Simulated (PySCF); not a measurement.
Compound: C8H16OP (charge +1).
Geometry (PBE0-D3(BJ)/def2-SVP, Å), atoms numbered from 1 in this order:
```
atom  x, y, z in Å
C1     3.9291    0.0572    0.5396
C2     2.5286    0.2756   -0.0116
C3     1.5040   -0.6194    0.6894
P4    -0.1715   -0.4543    0.0433
C5    -0.8124    1.2341    0.1379
C6    -2.3060    1.2864   -0.2108
C7    -3.1601    0.3251    0.6083
O8    -4.0702    0.7106    1.2875
C9    -2.8138   -1.1557    0.4969
C10   -1.3751   -1.4846    0.9168
H11    4.2623   -0.9810    0.3893
H12    3.9752    0.2768    1.6170
H13    4.6485    0.7156    0.0334
H14    2.5165    0.0721   -1.0959
H15    2.2421    1.3334    0.1119
H16    1.7699   -1.6869    0.5957
H17    1.4448   -0.4007    1.7701
H18   -0.1697   -0.8381   -1.3170
H19   -0.2173    1.8865   -0.5198
H20   -0.6362    1.5709    1.1746
H21   -2.4522    1.0550   -1.2806
H22   -2.6858    2.3030   -0.0399
H23   -3.5156   -1.7131    1.1322
H24   -2.9870   -1.4751   -0.5457
H25   -1.1296   -2.5451    0.7483
H26   -1.2236   -1.2851    1.9920
```

Computed with PySCF at PBE0/pcSseg-1, non-relativistic, on one gas-phase PBE0-D3(BJ)/def2-SVP geometry that isn't relaxed in the solvent. The solvent is an IEF-PCM continuum (Bondi radii, 1.10 Å for H, scaled by 1.2). Specific hydrogen bonds and non-electrostatic terms are outside this model.

Gas phase at PBE0/pcSseg-1: HOMO -11.10 eV, LUMO -4.68 eV.

**Question.** What does the continuum do to the energy and the frontier levels at PBE0/pcSseg-1 in cyclohexane and tetrahydrofuran?

**Answer.** 
| solvent | ε | E(solvent) − E(gas) (kcal/mol) | polarisation term (kcal/mol) | distortion of the solute (kcal/mol) | HOMO (eV) | LUMO (eV) |
| --- | --- | --- | --- | --- | --- | --- |
| cyclohexane | 2.017 | -29.04 | -29.65 | 0.61 | -9.31 | -2.76 |
| tetrahydrofuran | 7.426 | -52.18 | -55.00 | 2.82 | -8.08 | -1.41 |

Polarisation term: ½ Σ q·V over the induced surface charges. Distortion: the rise of the solute's own energy as its density leaves the gas-phase optimum. From cyclohexane to tetrahydrofuran the lowering changes by a factor 1.80, Born's factor 1 − 1/ε by 1.72 and ε itself by 3.7.

**Question.** Which radius a makes Born's formula ΔE = −(q²/2a)(1 − 1/ε) give the value in tetrahydrofuran?

**Answer.** a = q²(1 − 1/ε)/(2|ΔE|) = 2.75 Å, with q = +1 e and |ΔE| = 0.0832 Eh; the farthest nucleus lies 4.76 Å from the centroid of the nuclei. The formula assumes a point charge at the centre of a sphere.

**Question.** Which Hirshfeld charges (PBE0/pcSseg-1) respond most in cyclohexane (means over atoms taken as equivalent)?

**Answer.** 
```tsv
atoms	environment	gas (e)	solvent (e)	change
O8	ketone oxygen	-0.186	-0.215	-0.029
P4	phosphonium phosphorus	+0.463	+0.474	+0.011
H18	P–H hydrogen	+0.052	+0.058	+0.006
C7	ketone carbonyl carbon	+0.173	+0.178	+0.005
H11/H12/H13	methyl hydrogen	+0.057	+0.053	-0.004
H22/H23	methylene hydrogen	+0.075	+0.071	-0.004
```

**Question.** Which Mayer bond orders change most in cyclohexane?

**Answer.** 
```csv
bond,length (Å),gas,solvent,change
C7–O8,1.199,2.081,2.054,-0.027
C6–C7,1.525,0.951,0.959,+0.008
C7–C9,1.525,0.950,0.958,+0.008
C2–C3,1.530,0.988,0.994,+0.006
C5–C6,1.535,1.008,1.012,+0.004
C9–C10,1.534,1.008,1.012,+0.004
C1–H13,1.099,0.955,0.959,+0.004
C1–H12,1.101,0.960,0.962,+0.002
```

**Question.** How do the nuclear quadrupole coupling constants eQVzz/h respond in cyclohexane?

**Answer.** 
```json
{"nucleus": "17O at O8", "Q (barn)": "-0.0256", "gas (MHz)": "12.86", "solvent (MHz)": "12.59", "η gas": "0.62", "η solvent": "0.57"}
```

Timing: 3 timed runs behind this (PBE0/pcSseg-1 NMR shielding; inputs of 26 atoms) took 69 to 74 s of wall time each, on one thread of Arm Neoverse V1. The hosts were shared with other jobs, which can slow a run.
